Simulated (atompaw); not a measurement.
## Rh (Z = 45) PAW (atompaw): all-electron and pseudo phase curves

| Property | Result |
| --- | --- |
| Element | rhodium |
| Generator | atompaw 4.2.0.5 |
| Type | PAW |
| Functional | LDA (PW92) |
| Relativity | scalar-relativistic |
| Frozen core | [Ar] 3d10 4s2 |
| Valence charge | 15 |
| Reference configuration | 4p6 4d8 5s1 5p0 |
| Partial waves | 5s (bound): rc 2.10 bohr; 5s channel at 1.6 Ry: rc 2.10 bohr; 4p (bound): rc 1.60 bohr; 5p (bound, empty): rc 2.10 bohr; 4d (bound): rc 1.70 bohr; 4d channel at 2.1 Ry: rc 2.10 bohr |
| Local potential | bessel scheme, radius 2.00 bohr |
| Core correction | smooth core density matched at 1.65 bohr |
| Augmentation charge | sinc compensation charge, radius 1.95 bohr; PAW radius 2.10 bohr; waves and projectors: custom rrkj gramschmidtortho |

The phase is arctan(r·u′/u) with u = r·R(r), unwrapped; energies in Ry, scanned from -6 to 5 Ry. A pole is an energy at which the radial function vanishes at the test radius. The pseudo phase is shifted by a multiple of π to meet the all-electron one at the reference energy, and phase errors are pseudo minus all-electron; the curves can meet again beyond the range given. Levels narrower than the energy grid can be missing from the lists of poles.

```
channel  radius (bohr)  reference energy (Ry)  poles, all-electron  poles, pseudo  unbroken range about the reference energy with phases within 0.05 rad  phase error 1 Ry above the reference energy (rad)
      s           2.11                  -0.34                -5.96          -1.14                                                             above -1.1                                             +0.001
      p           2.11                  -0.07                -3.48          -3.48                                                              below 1.8                                             +0.005
      d           2.11                  -0.45                 0.37           0.37                                                              below 4.2                                             +0.000
```

Note: ghost state, extra bound levels that the all-electron valence spectrum of the same l lacks: s at -15.4 eV. A true bound ghost makes a file unfit for plane-wave use.

Phases in the d channel:

| E (Ry) | all-electron | pseudo |
| --- | --- | --- |
| -6.00 | 1.374 | 1.375 |
| -5.76 | 1.369 | 1.370 |
| -5.52 | 1.365 | 1.366 |
| -5.28 | 1.359 | 1.361 |
| -5.04 | 1.354 | 1.355 |
| -4.80 | 1.348 | 1.349 |
| -4.56 | 1.341 | 1.342 |
| -4.32 | 1.334 | 1.335 |
| -4.08 | 1.326 | 1.327 |
| -3.84 | 1.317 | 1.318 |
| -3.60 | 1.307 | 1.308 |
| -3.36 | 1.295 | 1.296 |
| -3.12 | 1.281 | 1.283 |
| -2.88 | 1.265 | 1.267 |
| -2.64 | 1.246 | 1.248 |
| -2.40 | 1.222 | 1.224 |
| -2.16 | 1.192 | 1.193 |
| -1.92 | 1.151 | 1.153 |
| -1.68 | 1.094 | 1.095 |
| -1.44 | 1.005 | 1.007 |
| -1.20 | 0.851 | 0.853 |
| -0.96 | 0.534 | 0.535 |
| -0.72 | -0.147 | -0.146 |
| -0.48 | -0.889 | -0.889 |
| -0.24 | -1.256 | -1.256 |
| 0.00 | -1.431 | -1.431 |
| 0.24 | -1.531 | -1.531 |
| 0.48 | -1.598 | -1.598 |
| 0.72 | -1.648 | -1.648 |
| 0.96 | -1.689 | -1.688 |
| 1.20 | -1.724 | -1.724 |
| 1.44 | -1.757 | -1.757 |
| 1.68 | -1.789 | -1.789 |
| 1.92 | -1.823 | -1.823 |
| 2.16 | -1.859 | -1.859 |
| 2.40 | -1.899 | -1.899 |
| 2.64 | -1.946 | -1.945 |
| 2.88 | -2.002 | -2.002 |
| 3.12 | -2.073 | -2.071 |
| 3.36 | -2.166 | -2.162 |
| 3.60 | -2.292 | -2.283 |
| 3.84 | -2.469 | -2.452 |
| 4.08 | -2.719 | -2.686 |
| 4.32 | -3.047 | -2.993 |
| 4.56 | -3.408 | -3.339 |
| 4.80 | -3.723 | -3.654 |

Timing: the atompaw run behind this took 4.9 s (wall time) on one thread (processor not recorded).
